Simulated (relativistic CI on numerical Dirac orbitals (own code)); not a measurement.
## Line list: Electric-dipole lines, Md19+

Computed by Dirac-Coulomb-Breit CI, orbitals from a KLI potential per configuration, model QED (radiative potential, 1s self-energy scaled to tabulated hydrogen-like ionisation energies), unscaled Slater integrals (own radial code, finite nucleus).

Configuration list (outside the closed core [Xe] 4f14): 5d¹⁰5f²6s², 5d¹⁰5f³6s, 5d¹⁰5f6s²6p, 5d¹⁰5f²6s6p, 5d¹⁰5f6s6p², 5d¹⁰5f²6s6d, 5d¹⁰5f6s²5g, 5d⁹5f³6s², 5d¹⁰6s²6p6d, 5d¹⁰5f6s²6d, 5d¹⁰6s²6p², 5d¹⁰6s6p³, 5d¹⁰6s6p²6d, 5d¹⁰6s²6d², 5d¹⁰6s6p6d², 5d¹⁰6s6d³. Double excitations out of closed p, d and f shells are left out; levels of such configurations are missing from the list, as are those of other unlisted configurations, and high levels can miss mixing partners.

| λ vac (nm) | Lower | Upper | A (s⁻¹) | E lower (eV) | E upper (eV) |
| --- | --- | --- | --- | --- | --- |
| 17.707 | 5d¹⁰5f²6s² ³H4 [1] | 5d¹⁰5f²6s6p ¹H°5 [198] | 1.47e+10 | 0.0000 | 70.0204 |
| 17.737 | 5d¹⁰5f²6s² ³H4 [1] | 5d¹⁰5f²6s6p ³G°3 [196] | 3.81e+10 | 0.0000 | 69.9006 |
| 17.757 | 5d¹⁰5f²6s² ³H4 [1] | 5d¹⁰5f²6s6p ³G°4 [195] | 2.58e+10 | 0.0000 | 69.8236 |
| 17.899 | 5d¹⁰5f²6s² ³F2 [2] | 5d¹⁰5f²6s6p ³F°2 [200] | 8.94e+10 | 1.4164 | 70.6848 |
| 17.912 | 5d¹⁰5f²6s² ³H4 [1] | 5d¹⁰5f²6s6p ³H°4 [191] | 3.28e+10 | 0.0000 | 69.2199 |
| 17.922 | 5d¹⁰5f²6s² ³H4 [1] | 5d¹⁰5f²6s6p ³I°5 [190] | 1.04e+11 | 0.0000 | 69.1793 |
| 18.011 | 5d¹⁰5f²6s² ³H4 [1] | 5d¹⁰5f²6s6p ³G°3 [188] | 1.06e+10 | 0.0000 | 68.8387 |
| 18.104 | 5d¹⁰5f²6s² ³F2 [2] | 5d¹⁰5f²6s6p ³G°3 [196] | 3.75e+10 | 1.4164 | 69.9006 |
| 18.150 | 5d¹⁰5f²6s² ³H4 [1] | 5d¹⁰5f²6s6p ³G°5 [186] | 2.85e+09 | 0.0000 | 68.3106 |
| 18.201 | 5d¹⁰5f²6s² ³F2 [2] | 5d¹⁰5f²6s6p ³P°1 [193] | 2.57e+10 | 1.4164 | 69.5376 |
| 18.261 | 5d¹⁰5f²6s² ³H4 [1] | 5d¹⁰5f²6s6p ³G°4 [184] | 2.62e+09 | 0.0000 | 67.8969 |
| 18.285 | 5d¹⁰5f²6s² ³H4 [1] | 5d¹⁰5f²6s6p ³F°3 [183] | 4.93e+09 | 0.0000 | 67.8075 |
| 18.338 | 5d¹⁰5f²6s² ³H4 [1] | 5d¹⁰5f²6s6p ⁵F°4 [181] | 4.01e+10 | 0.0000 | 67.6101 |
| 18.389 | 5d¹⁰5f²6s² ³F2 [2] | 5d¹⁰5f²6s6p ³G°3 [188] | 5.80e+09 | 1.4164 | 68.8387 |
| 18.411 | 5d¹⁰5f²6s² ³H5 [3] | 5d¹⁰5f²6s6p ³G°5 [199] | 1.86e+10 | 3.1274 | 70.4712 |
| 18.427 | 5d¹⁰5f²6s² ³H4 [1] | 5d¹⁰5f²6s6p ⁵G°3 [178] | 1.75e+10 | 0.0000 | 67.2837 |
| 18.535 | 5d¹⁰5f²6s² ³H5 [3] | 5d¹⁰5f²6s6p ¹H°5 [198] | 1.10e+10 | 3.1274 | 70.0204 |
| 18.571 | 5d¹⁰5f²6s² ³H4 [1] | 5d¹⁰5f²6s6p ⁵G°4 [176] | 9.84e+09 | 0.0000 | 66.7605 |
| 18.627 | 5d¹⁰5f²6s² ¹G4 [4] | 5d¹⁰5f²6s6p ³G°5 [199] | 2.39e+09 | 3.9088 | 70.4712 |
| 18.754 | 5d¹⁰5f²6s² ¹G4 [4] | 5d¹⁰5f²6s6p ¹H°5 [198] | 4.16e+09 | 3.9088 | 70.0204 |
| 18.788 | 5d¹⁰5f²6s² ¹G4 [4] | 5d¹⁰5f²6s6p ³G°3 [196] | 7.48e+09 | 3.9088 | 69.9006 |
| 18.809 | 5d¹⁰5f²6s² ³F2 [2] | 5d¹⁰5f²6s6p ³D°1 [179] | 1.99e+10 | 1.4164 | 67.3333 |
| 18.823 | 5d¹⁰5f²6s² ³F2 [2] | 5d¹⁰5f²6s6p ⁵G°3 [178] | 1.05e+10 | 1.4164 | 67.2837 |
| 18.844 | 5d¹⁰5f²6s² ³F3 [5] | 5d¹⁰5f²6s6p ³G°4 [195] | 6.87e+09 | 4.0268 | 69.8236 |
| 18.984 | 5d¹⁰5f²6s² ¹G4 [4] | 5d¹⁰5f²6s6p ³H°4 [191] | 2.20e+09 | 3.9088 | 69.2199 |
| 18.991 | 5d¹⁰5f²6s² ³H4 [1] | 5d¹⁰5f²6s6p ³F°4 [171] | 8.44e+09 | 0.0000 | 65.2872 |
| 19.056 | 5d¹⁰5f²6s² ³H6 [6] | 5d¹⁰5f²6s6p ³G°5 [199] | 4.58e+09 | 5.4089 | 70.4712 |
| 19.228 | 5d¹⁰5f²6s² ³H5 [3] | 5d¹⁰5f²6s6p ⁵F°4 [181] | 1.87e+09 | 3.1274 | 67.6101 |
| 19.238 | 5d¹⁰5f²6s² ³H5 [3] | 5d¹⁰5f²6s6p ³I°6 [180] | 1.71e+09 | 3.1274 | 67.5743 |
| 19.326 | 5d¹⁰5f²6s² ³H6 [6] | 5d¹⁰5f²6s6p ³I°7 [194] | 3.00e+09 | 5.4089 | 69.5625 |
| 19.427 | 5d¹⁰5f²6s² ³H6 [6] | 5d¹⁰5f²6s6p ³H°6 [192] | 2.12e+09 | 5.4089 | 69.2305 |
| 19.480 | 5d¹⁰5f²6s² ³F3 [5] | 5d¹⁰5f²6s6p ⁵D°2 [182] | 3.53e+09 | 4.0268 | 67.6752 |
| 19.604 | 5d¹⁰5f²6s² ³H5 [3] | 5d¹⁰5f²6s6p ⁵G°5 [175] | 3.26e+09 | 3.1274 | 66.3717 |
| 19.677 | 5d¹⁰5f²6s² ³H4 [1] | 5d¹⁰5f²6s6p ⁵G°3 [164] | 2.59e+09 | 0.0000 | 63.0081 |
| 19.726 | 5d¹⁰5f²6s² ¹G4 [4] | 5d¹⁰5f²6s6p ⁵G°4 [176] | 2.32e+09 | 3.9088 | 66.7605 |
| 20.130 | 5d¹⁰5f²6s² ³F2 [2] | 5d¹⁰5f²6s6p ⁵G°3 [164] | 2.09e+09 | 1.4164 | 63.0081 |
| 20.394 | 5d¹⁰5f²6s² ³H6 [6] | 5d¹⁰5f²6s6p ³H°6 [174] | 2.44e+09 | 5.4089 | 66.2046 |
| 35.161 | 5d¹⁰5f6s²6p ³D3 [15] | 5d¹⁰5f6s6p² ³G°3 [157] | 2.93e+09 | 14.9003 | 50.1622 |
| 35.794 | 5d¹⁰5f6s²6p ³G4 [17] | 5d¹⁰5f6s6p² ³G°3 [157] | 6.83e+09 | 15.5242 | 50.1622 |
| 36.051 | 5d¹⁰5f6s²6p ³G3 [13] | 5d¹⁰5f6s6p² ³F°3 [149] | 4.23e+09 | 10.8382 | 45.2299 |
| 36.645 | 5d¹⁰5f6s²6p ³D3 [15] | 5d¹⁰5f6s6p² ³F°4 [155] | 4.96e+09 | 14.9003 | 48.7341 |
| 36.764 | 5d¹⁰5f6s²6p ³G3 [13] | 5d¹⁰5f6s6p² ⁵G°2 [148] | 6.44e+09 | 10.8382 | 44.5627 |
| 37.334 | 5d¹⁰5f6s²6p ³G4 [17] | 5d¹⁰5f6s6p² ³F°4 [155] | 3.92e+09 | 15.5242 | 48.7341 |
| 37.819 | 5d¹⁰5f6s²6p ³F2 [14] | 5d¹⁰5f6s6p² ³F°3 [149] | 4.24e+09 | 12.4462 | 45.2299 |
| 38.605 | 5d¹⁰5f6s²6p ³F2 [14] | 5d¹⁰5f6s6p² ⁵G°2 [148] | 2.04e+09 | 12.4462 | 44.5627 |

Terms are leading LS components. Brackets give the number of a level in order of energy, since labels repeat. The list gives strong lines, with weight on those to low levels, without lines whose two gauges differ by over a factor of 2.5, among the lowest 200 of 1173 levels, so that lines to higher ones, which can be the strongest, are missing. Levels whose partners in the same complex of configurations lie outside the list can be far off, and so can their lines. Rates are taken at the computed energies, electric ones in the length gauge.

At this charge transitions that keep the count of f electrons are usually good to a few per cent. Terms inside the open d or f shell come out 10 to 20 % too wide with unscaled integrals. Levels that differ in their count of f electrons can be misplaced by several ten thousand cm⁻¹, since the correlation energy of f electrons is missing or only estimated; rates across such gaps can be off by orders of magnitude.

LS names give the leading component of a level, which can be under half, so a name can repeat, a term be missing and a line seem to break the LS rules.

The calculation behind this took 3.2 s of wall time on one thread of Arm Neoverse N1. The host was shared with other jobs.
